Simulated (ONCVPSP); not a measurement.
## Nd: excitation energies, all-electron against ONCV

Nd, optimised norm-conserving Vanderbilt (ONCV), made with ONCVPSP 4.0.1 (Wu-Cohen, fully relativistic). Core [Xe] 4f3, reference 5d1 6s2. Waves: 6s: rc 3.90 bohr, ncon 4, nbas 9, qcut 1.7 1/bohr, 2 projectors, debl 0.8 Ha; p scattering state at 0.07 Ha: rc 3.95 bohr, ncon 5, nbas 8, qcut 2 1/bohr, 2 projectors, debl 0.5 Ha; 5d: rc 3.55 bohr, ncon 4, nbas 9, qcut 5.2 1/bohr, local. Local part: the d channel. Core correction: Teter function, fcfact 5.75, rcfact 1.6.

Open shells are filled in proportion to 2j + 1.

In the p channel the program set the typed energies aside and used 0.050, 0.550 Ha (j = l + 1/2; the other j can differ).

Energies are relative to the spin-unpolarised reference configuration 5d1 6s2; without spin polarisation the order of configurations can differ from experiment. Not all tests gave a result: 1 of 4 tests not solved or not reliable. The d channel is local and has no spin–orbit splitting in the pseudo-atom.

```csv
valence configuration,charge,ΔE all-electron (eV),error AE − PS (meV)
5d1 6s1,+1,6.295,-122
5d1 6s1.5,+0.5,2.539,-23
5d1.5 6s1.5,0,0.536,-11
```

Note: ghosts flagged at negative energy: s at -0.13 eV; GHOST(+) flagged for p3/2 at 16.5 eV, p1/2 at 18.5 eV. A true bound ghost makes a file unfit for plane-wave use.

Time and hardware: the ONCVPSP run behind this needed 9.9 s on one thread (processor not recorded).
